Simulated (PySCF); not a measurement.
Here is a job for PySCF.
```python
from pyscf import gto, scf, dft

mol = gto.M(
    atom='''
C    -2.84464279    0.04649701    0.04060644
C    -1.48483725    0.02225562    0.02242319
C    -0.76721335   -1.12416684   -0.46941049
C     0.59476820   -1.13705917   -0.48473511
C     1.33864793   -0.02942992   -0.01831570
C     2.80491693   -0.04042694   -0.03932069
C     0.64740215    1.10710817    0.46627047
C    -0.71265377    1.14338300    0.49109166
H    -3.42911114   -0.79014362   -0.31122033
H    -3.38924429    0.90372228    0.40659655
H    -1.33265729   -1.97290228   -0.82446482
H     1.12585374   -2.00167110   -0.85463579
H     3.21163936   -1.01549099   -0.29212431
H     3.20888197    0.29839456    0.91641367
H     3.16210023    0.68717761   -0.77495889
H     1.22144110    1.95096191    0.82007961
H    -1.23723184    2.01098602    0.86265594
''',
    basis='sto-3g',
    spin=1,
    verbose=4,
)

mf = dft.ROKS(mol)
mf.xc = 'r2scan'
mf.kernel()
```

Problem. What does this run give for the Mulliken (on the basis functions themselves) charges in atom order?

Solution. 
```json
{
  "Mulliken (on the basis functions themselves) charges in atom order": "C1 -0.15, C2 -0.02, C3 -0.08, C4 -0.09, C5 0.01, C6 -0.25, C7 -0.10, C8 -0.08, H9 0.08, H10 0.08, H11 0.08, H12 0.08, H13 0.09, H14 0.09, H15 0.09, H16 0.08, H17 0.08"
}
```

These values belong to the state on which the SCF converged, which isn't shown to be the lowest.
